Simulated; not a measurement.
System: AlOBrH2, charge 0, singlet. AlOBrH2 (SMILES [OH][AlH][Br]).
B3LYP-D3(BJ)/def2-TZVP minimum from the program:
```xyz
5

Al    -0.5420    -1.1202    -0.1177
H     -1.7593    -1.5892    -0.9693
Br     0.1629     1.0324    -0.1642
O      0.2609    -2.2424     0.8546
H      1.0166    -2.0424     1.4093
```
Charge 0, spin multiplicity 1.

Wanted: atomisation energy (electronic, to ground-state atoms), in kJ/mol. UHF or UKS for unpaired electrons; spin-orbit terms are left out. Correlated methods leave the cores frozen (noble-gas shells, and filled d and f shells in the p block). No relativity. CBS(X,Y): correlation extrapolated as X^-3, Hartree-Fock from the larger set. A bracket is a step between two methods taken in the basis named. Double hybrids freeze cores in their MP2 part. Where a partner has so few electrons that a lower coupled-cluster level is exact, that level stands in. Spin-orbit terms, left out, reach several kcal/mol for Br and I, and more for heavier atoms.

CCSD(T)/CBS(def2-TZVPP,def2-QZVPP) + [CCSDT(Q) - CCSD(T)]/def2-TZVPP gives 1627.1 kJ/mol.

### Question
How far off this value is PBE/def2-TZVPD, in which direction, and how far these levels: PBE0/def2-TZVPD, wB97M-V/def2-TZVPD, B2PLYP/def2-TZVPD, CCSD(T)/CBS(def2-TZVPP,def2-QZVPP)?

### Answer
PBE gives 1601.5 kJ/mol, 25.6 kJ/mol below it. Differences of the others: PBE0/def2-TZVPD -52.9; wB97M-V/def2-TZVPD -19.8; B2PLYP/def2-TZVPD -43.6; CCSD(T)/CBS(def2-TZVPP,def2-QZVPP) -0.1 kJ/mol.
